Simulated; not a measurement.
Reactions of H8MgN2Si2 (`[NH2][Mg][N]([SiH3])[SiH3]`).

Gas-phase electronic energies from the program, PBE0-D4/def2-TZVP geometries. CCSD(T)/CBS is the MP2 limit (def2-TZVPP, def2-QZVPP) plus CCSD(T) − MP2 in def2-TZVPP, frozen cores. This one scheme is used for every species, atoms too. DFT in def2-TZVPP. No spin–orbit coupling; open shells (•) take unrestricted orbitals. Spin–orbit coupling would lower the free atoms: a little for Si. Bonds to Mg, Zn are less sure, by a few kJ/mol each and by 10 to 20 or more in all where they break to atoms, as the def2 sets lack core-valence functions. Scalar relativity is left out up to krypton. Each species was taken in one conformer, which may not be the lowest.

| reaction | CCSD(T)/CBS(def2) (kcal/mol) |
| --- | --- |
| `[NH2][Mg][N]([SiH3])[SiH3]` + HCl → `[SiH3][N]([SiH3])[Mg][Cl]` + NH₃ | ? |
| `[NH2][Mg][N]([SiH3])[SiH3]` + `[CH3][Zn][N](C)C` → `C[N](C)[Mg][NH2]` + `[CH3][Zn][N]([SiH3])[SiH3]` | 2.9 |
| `[NH2][Mg][N]([SiH3])[SiH3]` + `[SiH3]N[SiH3]` → `[SiH3][N]([SiH3])[Mg][N]([SiH3])[SiH3]` + NH₃ | -11.8 |
| `[NH2][Mg][N]([SiH3])[SiH3]` + CH₃SH → `C[S][Mg][NH2]` + `[SiH3]N[SiH3]` | -3.2 |
| `[NH2][Mg][N]([SiH3])[SiH3]` + `O[SiH3]` → `[SiH3][O][Mg][N]([SiH3])[SiH3]` + NH₃ | ? |
| `[NH2][Mg][N]([SiH3])[SiH3]` + H₂O → `[OH][Mg][N]([SiH3])[SiH3]` + NH₃ | -14.5 |
| `[NH2][Mg][N]([SiH3])[SiH3]` → `[NH2][Mg]`• + `[SiH3][N][SiH3]`• | 104.5 |
| `[NH2][Mg][N]([SiH3])[SiH3]` + H₂ → `[MgH][N]([SiH3])[SiH3]` + NH₃ | 9.2 |
| `[NH2][Mg][N]([SiH3])[SiH3]` → 8 H• + Mg (atom) + 2 N• + 2 Si• | 960.0 |
| `[NH2][Mg][N]([SiH3])[SiH3]` + `O[SiH3]` → `[NH2][Mg][O][SiH3]` + `[SiH3]N[SiH3]` | ? |

Fill in the missing values. (An estimate is asked.)

The program gave: `[NH2][Mg][N]([SiH3])[SiH3]` + HCl → `[SiH3][N]([SiH3])[Mg][Cl]` + NH₃: -34.0 kcal/mol; `[NH2][Mg][N]([SiH3])[SiH3]` + `O[SiH3]` → `[SiH3][O][Mg][N]([SiH3])[SiH3]` + NH₃: -24.8 kcal/mol; `[NH2][Mg][N]([SiH3])[SiH3]` + `O[SiH3]` → `[NH2][Mg][O][SiH3]` + `[SiH3]N[SiH3]`: -14.0 kcal/mol.

Largest T1 diagnostic: 0.018, for `[SiH3][N][SiH3]`•.

Wall-clock times of runs on species here (2 to 19 atoms): PBE0-D4/def2-TZVPP single point (20 runs), 0.05 to 23 s each on 2 to 4 threads, plus one NVIDIA H100 GPU for 3 of the runs; PBE0-D4/def2-TZVP vibrational analysis (19 runs), 0.15 s to 4.4 min each on 2 to 4 threads, plus one NVIDIA H100 GPU for 4 of the runs. They ran on various AMD EPYC, Arm Neoverse and Intel Xeon processors (where recorded). Some hosts and some GPUs were shared with other jobs. The program was a development build.
